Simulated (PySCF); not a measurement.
# Spin-orbit coupling and the third ionisation energy along the noble gases

Two-component X2C-1e calculated with PySCF 2.14: MP2 on generalised Hartree-Fock spinors (GMP2), with spin-orbit coupling off and on (screened by Boettger's factors); no Breit or QED terms. Values in eV; the references (NIST) lie between the lowest levels. Elements whose determinants are no pure J levels are left out.

```csv
element,configurations,spin-free,with spin-orbit,shift,reference
"Ne (x2c-TZVPPall-2c, 1s2 frozen)",[He] 2s2 2p4 → [He] 2s2 2p3,62.994,63.034,0.040,63.423
"Ar (x2c-TZVPPall-2c, [Ne] frozen)",[Ne] 3s2 3p4 → [Ne] 3s2 3p3,40.173,40.243,0.070,40.735 ± 0.012 (s)
"Kr (x2c-TZVPPall-2c, [Ne] frozen)",[Ar] 3d10 4s2 4p4 → [Ar] 3d10 4s2 4p3,35.141,35.388,0.247,35.838 ± 0.02
"Xe (x2c-TZVPPall-2c, [Ar] 3d10 frozen)",[Kr] 4d10 5s2 5p4 → [Kr] 4d10 5s2 5p3,30.043,30.457,0.415,31.05 ± 0.04 (s)
"Rn (x2c-TZVPPall-2c, [Kr] 4d10 4f14 frozen)",[Xe] 4f14 5d10 6s2 6p4 → [Xe] 4f14 5d10 6s2 6p3,28.305,28.345,0.040,29.4 ± 1 (s)
```

The largest shift is at Xe, 0.415 eV, where spin-orbit coupling lowers the species with more electrons by more than the one with fewer (starting occupations 5p1/2^2 5p3/2^2 and 5p1/2^2 5p3/2^1).

What remains against the references is mostly the basis and correlation beyond MP2. References marked (s) are semi-empirical, (t) theoretical.
